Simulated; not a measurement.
Calculated with an electronic-structure code (gas phase, PBE0-D4/def2-TZVP geometries, no zero-point term in ΔE). CBS: MP2 limit from def2 TZ/QZ plus the TZ coupled-cluster correction, frozen cores. This one scheme is used for every species. DFT in def2-TZVPP. B3LYP here is the variant with VWN-RPA as its local correlation; programs differ in this. Each species was taken in one conformer, which may not be the lowest.

Consider the redistribution: `CCOB(C)Cl` + `[SiH3]OBCl` → `CBOCC` + `[SiH3]OB(Cl)Cl`.

`CCOB(C)Cl`:

Z-matrix (Å, degrees):
```
C
C 1 1.509
H 1 1.092 2 110.0
H 1 1.092 2 110.7 3 119.6
H 1 1.092 2 110.7 3 -119.8
O 2 1.423 1 110.8 3 176.3
H 2 1.093 1 110.9 3 -61.5
H 2 1.092 1 110.9 3 59.0
B 6 1.340 2 125.8 1 91.7
C 9 1.559 6 120.9 2 -178.8
Cl 9 1.790 6 120.3 2 1.2
H 10 1.094 9 110.4 6 120.9
H 10 1.091 9 111.9 6 -0.5
H 10 1.094 9 110.5 6 -122.1
```

`[SiH3]OBCl`:

```xyz
8

Si   -0.328   -1.083   -0.428
O     0.750    0.173   -0.216
B     0.665    1.341    0.424
Cl   -0.822    1.800    1.269
H    -1.529   -0.595   -1.145
H     0.386   -2.092   -1.241
H    -0.702   -1.648    0.890
H     1.580    2.103    0.447
```

`CBOCC`:

```xyz
14

C     2.414    0.787    0.071
B     1.040    0.232    0.563
O    -0.083    0.535   -0.116
C    -1.357    0.046    0.272
C    -1.894   -0.905   -0.769
H     3.107   -0.039   -0.125
H     2.886    1.381    0.861
H     2.336    1.400   -0.829
H     0.948   -0.467    1.544
H    -1.283   -0.444    1.249
H    -2.017    0.913    0.376
H    -2.900   -1.234   -0.497
H    -1.942   -0.419   -1.746
H    -1.255   -1.786   -0.855
```

`[SiH3]OB(Cl)Cl`:

```xyz
8

Si    0.405   -0.723    0.958
O     0.107   -0.342   -0.638
B    -0.427    0.724   -1.233
Cl   -0.986    2.109   -0.294
Cl   -0.584    0.767   -2.976
H     1.340    0.271    1.535
H     1.017   -2.069    0.940
H    -0.872   -0.737    1.708
```

Is it downhill or uphill in electronic energy at CCSD(T)/CBS, and by how much? (Estimate.)

The program gave: Uphill: ΔE = +5.4 kcal/mol.

What do these levels give: PBE-D4, B3LYP-D4, ωB97X-V, B2PLYP, r2SCAN, PBE0, B3LYP, HF/def2-TZVPP, MP2/def2-TZVPP, SCS-MP2/def2-TZVPP, CCSD(T)/def2-TZVPP, HF/CBS(def2)? (Best estimate.)

The program gave: PBE-D4 4.5, B3LYP-D4 4.8, ωB97X-V 5.0, B2PLYP 4.6, r2SCAN 4.9, PBE0 4.4, B3LYP 4.2, HF/def2-TZVPP 5.0, MP2/def2-TZVPP 5.2, SCS-MP2/def2-TZVPP 5.0, CCSD(T)/def2-TZVPP 5.1, HF/CBS(def2) 4.9 kcal/mol.

Largest T1 diagnostic among the species: 0.012.

Wall times of runs on species here (8 to 14 atoms): PBE0-D4/def2-TZVPP single point (4 runs), 2.9 to 4.7 s each on 2 to 4 threads, plus one NVIDIA H100 GPU for one of the runs; B3LYP-D4/def2-TZVPP single point (4 runs), 4.3 to 8 s each on 2 to 4 threads, plus one NVIDIA H100 GPU for one of the runs; PBE0-D4/def2-TZVP relaxation (4 runs), 30 to 78 s each on 2 to 4 threads, plus one NVIDIA H100 GPU for one of the runs; PBE0-D4/def2-TZVP vibrational analysis (3 runs), 1.7 to 5 min each on 2 to 4 threads. They ran on AMD EPYC 7R13 or Arm Neoverse V2 (where recorded). Some hosts and some GPUs were shared with other jobs. The program was a development build.
